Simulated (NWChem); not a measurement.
```tsv
	SMILES	formula	geometry optimised at
A	N[Si]I	SiNH2I, singlet	PBE0/def2-SVP
B	FC=C=C(Cl)Cl	C3HCl2F	PBE0/def2-SVP
C	O=C=[N][Al]([OH])[OH]	CH2AlNO3	PBE-D3(BJ)/def2-SVP
D	[NH2][Nb](=[O])([Cl])[Cl]	NbNH2OCl2	PBE0/def2-SVP
```

Q: Rank by dipole moment, lowest first, as NWChem gives it at LRC-wPBEh/def2-SVP; def2 core potentials past Kr. Flexible species stand in one conformer each, which need not be the lowest.

A: B (1.33 D), C (2.75 D), A (3.35 D), D (3.73 D)
